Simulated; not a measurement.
`[CH3][Sn]([F])([F])[I]` → C• + 2 F• + 3 H• + I• + Sn•  (atomization)

Isolated molecules relaxed with PBE0-D4/def2-TZVP; ΔE leaves out vibrations. CCSD(T)/CBS is the MP2 limit (def2-TZVPP, def2-QZVPP) plus CCSD(T) − MP2 in def2-TZVPP, frozen cores. This one scheme is used for every species, atoms too. DFT in def2-TZVPP. Open shells (•) are unrestricted, without spin–orbit coupling. Spin–orbit coupling would lower the free atoms: a little for C, F; strongly for I, Sn. Elements past krypton have def2 core potentials. For I, Sn outer-core shells are correlated without core-valence functions, so the limit isn't a true one: a few kJ/mol of doubt a bond, and 10 to 20 or more in all where bonds break to atoms.

`[CH3][Sn]([F])([F])[I]`:

Z-matrix (Å, degrees):
```
C
Sn 1 2.112
H 1 1.089 2 108.9
H 1 1.089 2 108.9 3 -120.4
H 1 1.089 2 107.7 3 119.8
F 2 1.908 1 109.6 3 -175.4
F 2 1.908 1 109.6 3 -63.6
I 2 2.641 1 119.4 3 60.5
```

```
             level  ΔE (kJ/mol)  difference from CCSD(T)/CBS
       LDA (SPW92)       3088.6                        376.8
           BLYP-D4       2660.5                        -51.3
      CAM-B3LYP-D4       2665.6                        -46.2
           ωB97X-V       2681.9                        -29.9
            revPBE       2594.5                       -117.3
           r2SCAN0       2605.4                       -106.4
           LC-ωPBE       2656.9                        -54.9
      MP2/def2-SVP       2548.0                       -163.8
SCS-MP2/def2-QZVPP       2699.7                        -12.1
      HF/CBS(def2)       1907.5                       -804.3
       CCSD(T)/CBS       2711.8                            0
```

Largest T1 diagnostic among the species: 0.012.

The D4 term adds +31.8 kJ/mol with B3LYP and +16.9 kJ/mol with PBE0; it sums over pairs of atoms, weighted by their polarisabilities, and B3LYP, whose exchange is more repulsive, gets the larger term. From r2SCAN to r2SCAN0 (25 % exact exchange), in def2-TZVPP and without D4, ΔE moves by −70.1 kJ/mol: exact exchange takes away binding that semilocal exchange gives to molecules.

B3LYP here is the variant with VWN-RPA as its local correlation; programs differ in this.

For atomizations the MP2-based limit and the directly extrapolated one differ by several kJ/mol either way, and by 10 to 25 for some Ge, Se and Sn compounds, so smaller differences from it don't rank the levels.

Wall times of runs on species here (8 atoms): BLYP-D4/def2-TZVPP single point, 1.9 s; CAM-B3LYP-D4/def2-TZVPP single point, 3.5 s; wB97X-V/def2-TZVPP single point, 8 s; CCSD(T)/def2-SVP single point, 12 s; PBE0-D4/def2-TZVP relaxation, 30 s; CCSD(T)/def2-TZVPP single point, 5.3 min. They ran on 4 threads of Arm Neoverse V2. The hosts were shared with other jobs. The program was a development build.
